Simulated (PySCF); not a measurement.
# PaBe at B97-3

Level: B97-3. PySCF, spin-free X2C with a Gaussian nucleus, basis sets Pa ANO-RCC-VDZP, Be ANO-RCC-VDZP.

For PaBe, the state is sextet, about 1.9 electrons in the 5f shell (Mulliken), real f orbitals that mix terms. The bond length is 4.907 bohr. The harmonic wavenumber is 428 cm⁻¹ and the force constant is 0.934 mdyn/Å. The rotational constant Be is 0.2882 cm⁻¹, the anharmonicity ωexe is 3.03 cm⁻¹ and the vibration–rotation constant αe is 0.00218 cm⁻¹. The well depth De to Pa (5f2 6d1 7s2) + Be is 8.4 kcal/mol. The dissociation energy D0 is 7.8 kcal/mol and the bond order (Mayer) is 1.92. The dipole moment (positive dipole means Pa(−)Be(+)) is -2.38 D.

The bond is weak. Basis-set superposition, not corrected here, can be much of De in a small basis, most of all at correlated wavefunction levels. Functionals without a dispersion term scatter widely for such bonds, and LDA overbinds them. These are scalar-relativistic numbers at best; spin–orbit coupling would shift them, the dissociation energy most. The state is the lowest single determinant that the PBE0 search found; with open d or f shells the true ground state can be another one.
